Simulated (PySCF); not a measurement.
Computed with PySCF 2.14.0 with TPSSh-D3(BJ)/def2-TZVP // BP86-D3(BJ)/def2-SVP. Isolated molecules, 0 K electronic values unless said otherwise. One relaxed conformer stands for a flexible species; it need not be the lowest. 

Reference species: [Zr(Cl)2(CH3)2] (neutral, multiplicity 1).

The HOMO is -7.49 eV. The charge on the central atom (Mulliken) is 1.34 e.

Changed species: [Zr(Cl)4] (0 of 4 Cl replaced by CH3; the reference has 2 of 4 Cl replaced by CH3).

### Question
Predict the effect on the HOMO and charge on the central atom (Mulliken).

### Answer
the HOMO drops by 1.52 eV, to -9.01 eV; the charge on the central atom (Mulliken) rises by 0.04 e, to 1.38 e.
